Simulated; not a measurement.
Total energies of `F[SiH2]C#C[SiH2]Cl`.

```tsv
atom	x (Å)	y (Å)	z (Å)
F1	0.669	-3.149	-0.932
Si2	0.310	-1.773	-1.653
C3	0.090	-0.485	-0.383
C4	-0.064	0.395	0.439
Si5	-0.290	1.698	1.691
Cl6	-0.761	3.454	0.749
H7	-0.952	-1.951	-2.401
H8	1.433	-1.403	-2.541
H9	-1.404	1.329	2.590
H10	0.970	1.886	2.440
```

The species carries charge 0 and has multiplicity 1. Geometry: relaxed with PBE0-D4/def2-TZVP. Basis def2-TZVPP.

RPA on PBE orbitals: Hartree–Fock energy of these orbitals -1214.98994 Eh, correlation -1.59102 Eh (frozen core).

| functional | energy without D4 (Eh) | D4 term (kJ/mol) |
| --- | --- | --- |
| LDA (SPW92) | -1212.64118 | – |
| PBE | -1217.12785 | -24.3 |
| revPBE | -1217.55216 | -67.6 |
| B97M-V | -1217.52288 | – |
| PBE0 | -1217.22908 | -20.8 |
| B3LYP | -1217.88310 | -39.4 |
| r2SCANh | -1217.63658 | -6.6 |
| HSE06 (plane-wave form) | -1217.19985 | -19.5 |
| BHLYP | -1217.74550 | -31.7 |
| CAM-B3LYP | -1217.78367 | -21.4 |
| LC-ωPBE | -1217.39076 | – |
| ωB97M-V | -1217.70480 | – |
| B2PLYP | -1217.33811 | – |
| PBE-QIDH | -1216.95697 | – |

Question: Give the same for BLYP, r2SCAN, r2SCAN0, ωB97X-V. (Estimate.)

Answer: Computed: 
```csv
functional,energy without D4 (Eh),D4 term (kJ/mol)
BLYP,-1217.77638,-52.6
r2SCAN,-1217.65082,-6.1
r2SCAN0,-1217.61662,-7.3
ωB97X-V,-1217.60416,–
```

B3LYP takes the VWN-RPA correlation (the form of Gaussian; ORCA's B3LYP/G). HSE06 is the plane-wave form, built on full-range PBE exchange. The double hybrids freeze the cores in their second-order part.

LC-ωPBE has ω = 0.4 bohr⁻¹.

Wall times of runs on this molecule (10 atoms): PBE0-D4/def2-TZVPP single point, 5.5 s; B97M-V/def2-TZVPP single point, 9.5 s; wB97X-V/def2-TZVPP single point, 11 s; wB97M-V/def2-TZVPP single point, 16 s; PBE0-D4/def2-TZVP relaxation, 31 s; PBE0-D4/def2-TZVP vibrational analysis, 4 min. They ran on 4 threads of Intel Xeon Platinum 8259CL. The hosts were shared, so the times are rough. The program was a development build.
